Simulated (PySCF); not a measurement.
Species: fac-Mo(dien)(CO)3, C7H13MoN3O3 (singlet state).
Bonds: Mo1–N2, Mo1–N5, Mo1–N8, Mo1–C22, Mo1–C24, Mo1–C26, N2–C3, C3–C4, C4–N5, N5–C6, C6–C7, C7–N8, C22–O23, C24–O25, C26–O27. Hydrogens: H9, H10 on N2; H11, H12 on C3; H13, H14 on C4; H15 on N5; H16, H17 on C6; H18, H19 on C7; H20, H21 on N8.

The calculation used PBE0-D3(BJ)/def2-SVP geometry optimisation, gas phase, def2 core potentials past Kr (PySCF).

Q: How far are the bound atoms from Mo1?

A: 6 atoms: C26 1.928 Å, C22 1.928 Å, C24 1.930 Å, N8 2.340 Å, N2 2.341 Å, N5 2.381 Å. The nearest atom not counted as bound is H15, at 2.70 Å.

Q: List the angles at Mo1.

A: 
```
      angle  degrees  distance of the outer atoms (Å)
 N8–Mo1–C22    171.4                             4.26
 N2–Mo1–C26    171.2                             4.26
 N5–Mo1–C24    169.6                             4.29
 N2–Mo1–C24    100.4                             3.29
 N8–Mo1–C24    100.2                             3.29
 N5–Mo1–C26    100.1                             3.32
 N5–Mo1–C22    100.0                             3.31
  N2–Mo1–N8     93.2                             3.40
 N2–Mo1–C22     89.2                             3.01
 N8–Mo1–C26     89.1                             3.01
C22–Mo1–C24     87.5                             2.67
C24–Mo1–C26     87.5                             2.67
C22–Mo1–C26     87.3                             2.66
  N5–Mo1–N8     73.0                             2.81
  N2–Mo1–N5     72.6                             2.80
```

Q: What is the shape at Mo1?

A: Distorted octahedral: the three widest angles are 171.4°, 171.2° and 169.6°, the others run from 72.6° to 100.4°. The Mo–N distances aren't all alike: 2.340 to 2.381 Å.

Q: What are the other bond lengths?

A: N2–C3, C7–N8 1.463 Å; C3–C4, C6–C7 1.520 Å; C4–N5, N5–C6 1.471 Å; C22–O23, C26–O27 1.169 Å; C24–O25 1.166 Å. (A selection.)

Q: Give some angles away from the centre.

A: Mo1–N2–C3 104.8°, N2–C3–C4 109.7°, C3–C4–N5 112.7°, Mo1–N5–C4 111.7°, C4–N5–C6 114.7°, Mo1–C22–O23 178.7°, Mo1–C24–O25 179.0°.

Q: What are the rotational constants (commonest isotopes, rigid rotor)?

A: A = 671.5, B = 540.4, C = 434.2 MHz: an asymmetric top.

Point group: near Cs, missed by 0.09 Å at most; the miss may be what the optimiser left on a soft mode. Charge 0, singlet. PBE0-D3(BJ)/def2-SVP frequencies: not computed here.

Cost: the PBE0-D3(BJ)/def2-SVP geometry optimisation behind this (27 atoms in its input) needed 5.3 min (wall time) on 2 threads of Intel Xeon 6975P-C, with a peak memory of 2.1 GiB. The host was shared with other jobs, which can slow a run.
